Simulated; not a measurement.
Starting geometry of a relaxation: H9Si5 (intended: SMILES [SiH]1[SiH2][SiH2][SiH2][SiH2]1), bond Si5-H14 stretched by 0.5 A.

```xyz
14

Si     0.2123     2.1520     0.0746
Si     1.9585     0.6529     0.3325
Si     1.0074    -1.4873     0.3459
Si    -1.2010    -1.2790    -0.3686
Si    -1.6603     0.9997    -0.6535
H     -0.0514     2.9067     1.3198
H      2.8414     0.8881     1.4811
H      2.8671     0.7791    -0.8204
H      1.7736    -2.4386    -0.4690
H      1.0601    -2.0616     1.6966
H     -1.4361    -2.0238    -1.6110
H     -2.1294    -1.8983     0.5861
H     -1.8727     1.2830    -2.0823
H     -3.3696     1.5266     0.1685
```
Charge 0, spin multiplicity 2.

Problem. Describe the outcome of relaxing it with PBE/def2-TZVP, unrestricted.

Solution. After 51 energy evaluations the energy has fallen by 26.3 kcal/mol and the intended bonds are there. Against the start: Newly counted as bonds: Si5–H14 (1.97 → 1.50 Å). The end point (C1): minimum.

Final geometry:
```xyz
14

Si     0.2393     2.0532    -0.1539
Si     1.9823     0.5444     0.2460
Si     0.8380    -1.4918     0.5707
Si    -1.1182    -1.2770    -0.7214
Si    -1.8097     0.9369    -0.3055
H      0.2684     3.3448     0.6103
H      2.8193     0.9390     1.4260
H      2.8891     0.4453    -0.9447
H      1.6537    -2.7023     0.2277
H      0.4439    -1.5787     2.0154
H     -0.7762    -1.4214    -2.1744
H     -2.1654    -2.2927    -0.3784
H     -2.6779     1.4897    -1.3952
H     -2.5867     1.0101     0.9777
```

At the end point <S²> = 0.75. Bonds are judged by distance (1.2 times the sum of covalent radii, 1.32 for bridging hydrogen, 1.5 where pieces are held stiffly; atoms across a flat four-ring of two O, N, S or halogen bridges, and doubly bridged s-block atoms, are not joined).
